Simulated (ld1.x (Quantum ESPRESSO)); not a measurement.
# chromium (Cr): TM semilocal pseudisation with BP86, scalar-relativistic reference atom.

ld1.x (Quantum ESPRESSO) 7.5 was run on this input:

```
&input
   title='Cr', zed=24., rel=1, dft='BP', iswitch=3,
   config='[Ar] 3d5 4s0.5 4p0.5',
   nld=3, rlderiv=1.50, eminld=-7.0, emaxld=5.0, deld=0.02
 /
 &inputp
   pseudotype=1, tm=.true., lloc=0,
   nlcc=.true., new_core_ps=.true., rcore=0.70,
   file_pseudopw='Cr.pp', file_wfcaegen='ae.wfc', file_wfcncgen='nc.wfc'
 /
3
3P  2  1   6.00   0.00  1.35  1.35  0.0
3D  3  2   5.00   0.00  1.30  1.30  0.0
3S  1  0   2.00   0.00  0.80  0.80  0.0
 &test
   configts(1)='3s2 3p6 3d5 4s0.5 4p0.5'
 /
```

Command:

```bash
ld1.x < Cr.in > Cr.out
```

Output (shortened: banner, matrices, multipoles, cross overlaps and the repeated all-electron block are left out):

```
Program LD1 v.7.5
     --------------------------- All-electron run ----------------------------

     Cr
     scalar relativistic calculation

     atomic number is 24.00
     dft =BP   lsd =0 sic =0 latt =0  beta=0.20 tr2=1.0E-14
     Exchange-correlation= BP
                           (   1   1   1   1   0   0   0)
     mesh =1183 r(mesh) =  99.18097 a.u. xmin = -7.00 dx = 0.01250
     1 Ry =  13.60569312 eV, c = 137.03599908

     n l     nl                  e(Ry)          e(Ha)          e(eV)
     1 0     1S 1( 2.00)      -432.4666      -216.2333     -5884.0085
     2 0     2S 1( 2.00)       -49.1127       -24.5564      -668.2127
     2 1     2P 1( 6.00)       -41.2862       -20.6431      -561.7268
     3 0     3S 1( 2.00)        -5.4994        -2.7497       -74.8226
     3 1     3P 1( 6.00)        -3.4022        -1.7011       -46.2889
     3 2     3D 1( 5.00)        -0.2772        -0.1386        -3.7716
     4 0     4S 1( 0.50)        -0.3445        -0.1723        -4.6874
     4 1     4P 1( 0.50)        -0.1121        -0.0561        -1.5255

     final scf error:  8.3E-15 reached in  30 iterations

     Etot =   -2101.719815 Ry,   -1050.859907 Ha,  -28595.354828 eV

     Ekin =    2122.971393 Ry,    1061.485697 Ha,   28884.497285 eV
     Encl =   -5013.395260 Ry,   -2506.697630 Ha,  -68210.717407 eV
     Eh   =     886.672955 Ry,     443.336477 Ha,   12063.800121 eV
     Exc  =     -97.968903 Ry,     -48.984451 Ha,   -1332.934827 eV

     normalization and overlap integrals

     s(1S/1S) =  1.000000  <r> =   0.0635  <r2> =    0.0054  r(max) =   0.0417
     s(2S/2S) =  1.000000  <r> =   0.2931  <r2> =    0.1015  r(max) =   0.2428
     s(2P/2P) =  1.000000  <r> =   0.2598  <r2> =    0.0831  r(max) =   0.1988
     s(3S/3S) =  1.000000  <r> =   0.9020  <r2> =    0.9405  r(max) =   0.7764
     s(3P/3P) =  1.000000  <r> =   0.9664  <r2> =    1.1046  r(max) =   0.7961
     s(3D/3D) =  1.000000  <r> =   1.4931  <r2> =    3.1852  r(max) =   0.8369
     s(4S/4S) =  1.000000  <r> =   3.3740  <r2> =   13.2649  r(max) =   2.7100
     s(4P/4P) =  1.000000  <r> =   4.9617  <r2> =   29.3244  r(max) =   3.8457

     ------------------------ End of All-electron run ------------------------

     --------------------- Generating NC pseudopotential ---------------------

      Generating local pot.: lloc=0, matching radius rcloc =   0.8000

      Computing core charge for nlcc:

       r > 0.70 : true rho core
      Core charge pseudized with two Bessel functions
      Integrated core pseudo-charge :   2.74

      Wfc   3P  rcut= 1.346  Using Troullier-Martins method

      Wfc   3D  rcut= 1.313  Using Troullier-Martins method

     ------------------- End of pseudopotential generation -------------------

     Computing logarithmic derivative in   1.49663
     Computing logarithmic derivative in   1.49663
     Computing the partial wave expansion
       no projector for channel:   0
     R is outside the sphere for l=    1 j= 0.00
     R is outside the sphere for l=    2 j= 0.00

     ---------------------- Testing the pseudopotential ----------------------

     Cr
     scalar relativistic calculation

     atomic number is 24.00   valence charge is 14.00
     dft =BP   lsd =0 sic =0 latt =0  beta=0.20 tr2=1.0E-14
     mesh =1183 r(mesh) =  99.18097 xmin = -7.00 dx = 0.01250

     n l     nl             e AE (Ry)        e PS (Ry)    De AE-PS (Ry)
     1 0     3S   1( 2.00)       -5.49936       -5.49952        0.00016
     2 1     3P   1( 6.00)       -3.40217       -3.40219        0.00001
     3 2     3D   1( 5.00)       -0.27721       -0.27720       -0.00000
     2 0     4S   1( 0.50)       -0.34452       -0.34663        0.00212
     3 1     4P   1( 0.50)       -0.11212       -0.11294        0.00082

     eps = 6.6E-15  iter = 16

     Etot =   -2101.719815 Ry,   -1050.859907 Ha,  -28595.354828 eV
     Etotps =  -177.375782 Ry,     -88.687891 Ha,   -2413.320456 eV

     Ekin =      70.306685 Ry,      35.153343 Ha,     956.571182 eV
     Encl =    -357.630954 Ry,    -178.815477 Ha,   -4865.817011 eV
     Ehrt =     145.615787 Ry,      72.807893 Ha,    1981.203712 eV
     Ecxc =     -25.415763 Ry,     -12.707881 Ha,    -345.799070 eV
     (Ecc =      -4.271142 Ry,      -2.135571 Ha,     -58.111842 eV)
     Epseu=     -10.251537 Ry,      -5.125769 Ha,    -139.479268 eV

     ---------------------- End of pseudopotential test ----------------------
```

ld1.x takes every shell without a wave as core, so the model core holds the 4p, 4s electrons as well and exchange and correlation see them twice. This cancels in the reference configuration, but the file is broken for other ones, and its errors say nothing about a proper core correction.

Generation and configuration tests took about 1.8 s on one core of a shared server CPU.
